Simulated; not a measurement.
Calculated with an electronic-structure code (gas phase, PBE0-D4/def2-TZVP geometries, no zero-point term in ΔE). CCSD(T)/CBS adds triple-zeta CCSD(T) − MP2 to the extrapolated MP2 energy (def2 sets, frozen cores). def2 core potentials past Kr. For In outer-core shells are correlated without core-valence functions, which leaves a few kJ/mol of doubt a bond. One conformer a species, not always the lowest. Close contacts that the SMILES don't draw, and that count in the energies: In···N 2.43 Å in `NC[NH][InH2]`.

Reaction (cleavage of the In–Al bond): `[CH3][Al]([CH3])[InH2]` + `NCN` → `NC[NH][InH2]` + `[CH3][AlH][CH3]`

```tsv
level	ΔE (kJ/mol)
SCS-MP2/def2-TZVPP	-7.8
CCSD/CBS(def2)	-2.9
```

What does CCSD(T)/CBS give? (Best estimate.)

Computed: -7.5 kJ/mol. The listed levels differ from it by -0.3, 4.6 kJ/mol.

Largest T1 diagnostic among the species: 0.013.

The D4 term adds −6.9 kJ/mol with B3LYP and −3.2 kJ/mol with PBE0; it sums over pairs of atoms, weighted by their polarisabilities, and B3LYP, whose exchange is more repulsive, gets the larger term. Leaving LDA and LC-ωPBE aside and taking each functional with its dispersion term where it has one, the values, not all of them listed here, spread over 25.2 kJ/mol, from B97M-V to HSE06-D4. LDA lies −12.2 kJ/mol from PBE without D4.

CCSD(T)/CBS has its own doubt, a few kJ/mol and more with outer-core shells, so smaller differences from it don't rank the levels.

B3LYP here is the variant with VWN-RPA as its local correlation; programs differ in this.

Wall times of runs on species here (9 to 12 atoms): LC-wPBE/def2-TZVPP single point (3 runs), 1.2 to 1.9 s each; PBE0-D4/def2-TZVP vibrational analysis (4 runs), 65 to 90 s each. They ran on 2 to 4 threads of various AMD EPYC, Arm Neoverse and Intel Xeon processors (where recorded). Some hosts were shared, so the times are rough. The program was a development build.
